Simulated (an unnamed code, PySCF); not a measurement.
Ga(H)2(Me)(PH3) (CH8GaP), SMILES P.[CH3][GaH2] (of its parts, which are bonded in the computed structure), neutral, multiplicity 1.

The structure is a stationary point at r2SCAN-D4/def2-SVP. The structure was generated by enumeration; whether it is a known compound was not checked.

Vertical ionisation energy (IE) and electron affinity (EA) in eV. Rows of orbital energies are one-electron estimates. Where ΔSCF, EOM or ADC give a negative EA the extra electron is unbound and the value depends on the basis.

```
level                                                                       IE     EA
------------------------------------------------------------------------  ----  -----
−ε(HOMO), −ε(LUMO), B3LYP/def2-TZVP (PySCF)                               7.22   0.38
−ε(HOMO), −ε(LUMO), PBE/def2-TZVP (PySCF)                                 6.24   1.04
ΔSCF, CAM-B3LYP/def2-SVPD (unnamed code), final states of multiplicity 2 and 2  9.60  -1.19
ΔSCF, PBE/def2-SVPD (unnamed code), final states of multiplicity 2 and 2        9.27  -0.94
```

Question: What vertical singlet–triplet gap does ΔSCF give with CAM-B3LYP/def2-SVPD (unnamed code) and with PBE/def2-SVPD (unnamed code)? (An estimate is asked for; the answer gives what the named calculation found.)

Answer: 6.53 and 5.75 eV (triplet above singlet where positive).
